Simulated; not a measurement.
C₂H₁₀GaNO (`[CH3][Ga-]([CH3])([NH3+])[OH]`), 15 atoms. Charge 0, multiplicity 1. Correlated methods include outer-core shells of Ga, which these sets cover unevenly. Scalar relativity is left out up to krypton. All runs use 4 threads of an Intel Xeon Platinum 8259CL on a shared host. Correlated methods freeze the cores.

Task: How many basis functions does each run have, and how long does it take? RKS PBE0-D4/def2-QZVPP energy; RHF-MP2/def2-TZVPP energy; RKS ωB97M-V/def2-SVP energy; RKS SPW92 (LDA)/def2-TZVPP energy; direct RPA on PBE orbitals/def2-TZVPP energy; RKS r2SCAN-D4/def2-TZVPP energy and forces; RHF-MP2/def2-QZVPP energy; RKS PBE-QIDH (frozen core)/def2-TZVPP energy; RKS PBE0-D4/def2-SVP energy; RKS PBE0-D4/def2-TZVP frequencies; RKS PBE0-D4/def2-TZVP relaxation (27 steps); RKS ωB97M-V/def2-QZVPP energy. (Best estimate.)

Result: Computed: Other jobs shared the machine, so times are rough.

| level | job | functions | wall time | peak host memory (GiB) |
| --- | --- | --- | --- | --- |
| RKS PBE0-D4/def2-SVP | energy | 138 | 1.8 s | 0.65 |
| RKS SPW92 (LDA)/def2-TZVPP | energy | 312 | 1.9 s | 0.48 |
| RKS r2SCAN-D4/def2-TZVPP | energy and forces | 312 | 6 s | 0.52 |
| RKS ωB97M-V/def2-SVP | energy | 138 | 6 s | 0.65 |
| RHF-MP2/def2-TZVPP | energy | 312 | 7 s | 0.96 |
| RKS PBE-QIDH (frozen core)/def2-TZVPP | energy | 312 | 9.5 s | 1 |
| direct RPA on PBE orbitals/def2-TZVPP | energy | 312 | 9.5 s | 1 |
| RKS PBE0-D4/def2-QZVPP | energy | 617 | 15 s | 3 |
| RKS ωB97M-V/def2-QZVPP | energy | 617 | 31 s | 3.2 |
| RHF-MP2/def2-QZVPP | energy | 617 | 44 s | 5.4 |
| RKS PBE0-D4/def2-TZVP | relaxation (27 steps) | 232 | 2.2 min | 0.84 |
| RKS PBE0-D4/def2-TZVP | frequencies | 232 | 5.7 min | 0.87 |
